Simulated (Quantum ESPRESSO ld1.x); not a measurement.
All-electron atom: Br27+ in [He] 2s2 2p4 (the NIST ground configuration).

Method: Dirac Kohn-Sham, relativistic LDA (MacDonald-Vosko exchange, VWN5 correlation), spin-unpolarised, spherical densities, point nucleus; open shells are shared between the two j in proportion to 2j + 1; computed with ld1.x of Quantum ESPRESSO 7.5.

Energy parts (eV):
total: -53785.0
kinetic: 55293.0
electron-nucleus: -114293.8
Hartree: 6342.0
exchange-correlation: -1126.2

Orbitals (lengths in bohr, moments of r in powers of bohr; <r^-3> diverges for s and p1/2; r(max) is where P^2 peaks):
orbital	occ.	eigenvalue (eV)	<r^-3>	<1/r>	r(max)	small-component weight
1s1/2	2	-14839.8	-	35.59	0.028	1.60e-02
2s1/2	2	-3125.48	-	8.286	0.156	3.45e-03
2p1/2	1.33333	-2996.07	-	8.237	0.122	3.42e-03
2p3/2	2.66667	-2943.76	1423	7.975	0.124	3.35e-03

The highest occupied level is 2p3/2 at -2943.8 eV. The density falls to 0.001 e/bohr^3 at r = 0.63 bohr. For comparison, the ionisation energy in NIST's Atomic Spectra Database is 3021 eV (semi-empirical). In exact Kohn-Sham theory the highest level is minus the ionisation energy, but local and semilocal functionals leave it too shallow, through self-interaction and a potential that decays too fast; potentials with the right tail come closer. Summed over all electrons, <r^2> = 0.2032 bohr^2, which gives a Langevin (diamagnetic) susceptibility term of -0.161 x 10^-6 cm^3/mol.

Beside tabulated values, note that spin-unpolarised runs miss the spin-polarisation part of the exchange energy of open shells.

Time and hardware: the calculation behind this took 1.3 s on one thread (processor not recorded).
